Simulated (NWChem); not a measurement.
```
            SMILES        formula  geometry optimised at
-  ---------------  -------------  ---------------------
A           F[SiH]  SiHF, singlet          PBE0/def2-SVP
B         [PbH][F]  PbHF, singlet          PBE0/def2-SVP
C  [I][Bi]([I])[I]           BiI3          PBE0/def2-SVP
D            F[CH]   CHF, singlet          PBE0/def2-SVP
```

Task: Rank by vertical ionisation energy (ΔSCF), lowest first, as NWChem gives it at PBE/def2-SVP; def2 core potentials past Kr.

Result: C (8.74 eV), B (9.17 eV), A (9.42 eV), D (10.11 eV)
